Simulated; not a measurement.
`C[SiH]1CO1` and `[SiH3][SiH]1CO1` differ in one atom or group.

PBE0-D4/def2-TZVP geometries, multiplicity 1.

| property | `C[SiH]1CO1` |
| --- | --- |
| size of the dipole moment (B3LYP/def2-TZVPP) / D | 2.34 |
| LUMO energy (PBE0/def2-TZVPP) / eV | 0.12 |
| ideal-gas entropy at 298 K and 1 bar (rigid rotor, harmonic PBE0-D4/def2-TZVP) / J/(mol·K) | 305 |
| zero-point energy (PBE0-D4/def2-TZVP) / kJ/mol | 199.1 |
| HOMO energy (PBE0/def2-TZVPP) / eV | -7.36 |
| size of the dipole moment (ωB97M-V/def2-TZVPP) / D | 2.38 |

Task: Give the same properties after the change, and the shifts. (Best estimate.)

Result: Computed: 
```tsv
property	`[SiH3][SiH]1CO1`	shift
size of the dipole moment (B3LYP/def2-TZVPP) / D	1.84	-0.50
LUMO energy (PBE0/def2-TZVPP) / eV	-0.97	-1.09
ideal-gas entropy at 298 K and 1 bar (rigid rotor, harmonic PBE0-D4/def2-TZVP) / J/(mol·K)	329	24
zero-point energy (PBE0-D4/def2-TZVP) / kJ/mol	168.2	-30.9
HOMO energy (PBE0/def2-TZVPP) / eV	-7.52	-0.16
size of the dipole moment (ωB97M-V/def2-TZVPP) / D	1.89	-0.49
```

With PBE0 the HOMO falls by 0.16 eV and the LUMO falls by 1.09 eV, so the gap narrows by about 0.93 eV. PBE moves the HOMO by -0.23 eV and ωB97M-V by -0.08 eV. Dipoles are sizes alone; their direction can turn.

B3LYP here is the variant with VWN-RPA as its local correlation; programs differ in this.

Positive LUMOs are unbound, so they and the gaps depend on the basis.

Wall times of runs on species here (10 atoms): PBE0-D4/def2-TZVPP single point (2 runs), 3.1 to 4 s each; B97M-V/def2-TZVPP single point (2 runs), 12 to 13 s each; PBE0-D4/def2-TZVP relaxation (2 runs), 23 to 40 s each; PBE0-D4/def2-TZVP vibrational analysis (2 runs), 2.3 to 2.9 min each. They ran on 2 threads of Arm Neoverse V1 or Arm Neoverse V2. The hosts were shared with other jobs. The program was a development build.
